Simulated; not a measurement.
Species: neutral berkelium. Configuration: [Rn] 5f8 6d1 7s2 (not the ground configuration).

Method: Dirac Kohn-Sham, PBE, spin-unpolarised, spherical densities, finite nucleus; open shells fill j = l - 1/2 first; Fermi nuclear charge, rms radius 5.82 fm (estimated from 0.836 A^(1/3) + 0.57 fm); computed with a radial shooting solver on a logarithmic mesh with Libxc functionals.

Energy parts (eV):
total: -876182.00
kinetic: 1104772.60
electron-nucleus: -2290640.67
Hartree: 324066.91
exchange-correlation: -14380.84

Orbitals (lengths in bohr, moments of r in powers of bohr):
| orbital | occ. | eigenvalue (eV) | <1/r> | <r^4> | <r> |
|---|---|---|---|---|---|
| 1s1/2 | 2 | -131702.6 | 135.0 | 1.474e-07 | 0.01261 |
| 2s1/2 | 2 | -25108.06 | 34.58 | 0.00001943 | 0.05203 |
| 2p1/2 | 2 | -24288.40 | 34.60 | 0.00001089 | 0.04177 |
| 2p3/2 | 4 | -19292.37 | 24.24 | 0.00002260 | 0.05270 |
| 3s1/2 | 2 | -6447.124 | 12.50 | 0.0006894 | 0.1358 |
| 3p1/2 | 2 | -6065.668 | 12.43 | 0.0005773 | 0.1271 |
| 3p3/2 | 4 | -4898.618 | 9.677 | 0.0009810 | 0.1467 |
| 3d3/2 | 4 | -4293.425 | 9.581 | 0.0006120 | 0.1260 |
| 3d5/2 | 6 | -4064.086 | 9.058 | 0.0007098 | 0.1317 |
| 4s1/2 | 2 | -1694.874 | 5.367 | 0.01362 | 0.2937 |
| 4p1/2 | 2 | -1518.614 | 5.262 | 0.01364 | 0.2909 |
| 4p3/2 | 4 | -1206.272 | 4.319 | 0.02191 | 0.3287 |
| 4d3/2 | 4 | -926.0110 | 4.144 | 0.02227 | 0.3234 |
| 4d5/2 | 6 | -869.6668 | 3.960 | 0.02528 | 0.3344 |
| 4f5/2 | 6 | -500.5685 | 3.713 | 0.02460 | 0.3190 |
| 4f7/2 | 8 | -485.2388 | 3.644 | 0.02614 | 0.3243 |
| 5s1/2 | 2 | -387.1741 | 2.420 | 0.2296 | 0.6020 |
| 5p1/2 | 2 | -315.7258 | 2.309 | 0.2683 | 0.6218 |
| 5p3/2 | 4 | -237.1580 | 1.953 | 0.4354 | 0.7018 |
| 5d3/2 | 4 | -132.1093 | 1.734 | 0.6916 | 0.7729 |
| 5d5/2 | 6 | -120.3826 | 1.662 | 0.7979 | 0.8005 |
| 5f5/2 | 6 | -7.7932 | 1.141 | 6.668 | 1.176 |
| 5f7/2 | 2 | -6.2558 | 1.106 | 8.156 | 1.217 |
| 6s1/2 | 2 | -57.1312 | 1.016 | 5.505 | 1.322 |
| 6p1/2 | 2 | -35.9026 | 0.9021 | 8.929 | 1.472 |
| 6p3/2 | 4 | -23.3024 | 0.7453 | 17.72 | 1.734 |
| 6d3/2 | 1 | -2.1528 | 0.4304 | 293.3 | 3.074 |
| 6d5/2 | 0 | -1.5863 | 0.3916 | 458.3 | 3.393 |
| 7s1/2 | 2 | -4.5114 | 0.3300 | 427.6 | 3.802 |

The highest occupied level is 6d3/2 at -2.153 eV. The electron density at the nucleus is 9.453e+06 e/bohr^3. The density falls to 0.001 e/bohr^3 at r = 5.17 bohr. Summed over all electrons, <r^2> = 95.96 bohr^2, which gives a Langevin (diamagnetic) susceptibility term of -76 x 10^-6 cm^3/mol.

The calculation behind this needed 0.17 s of wall time on one thread (processor not recorded).
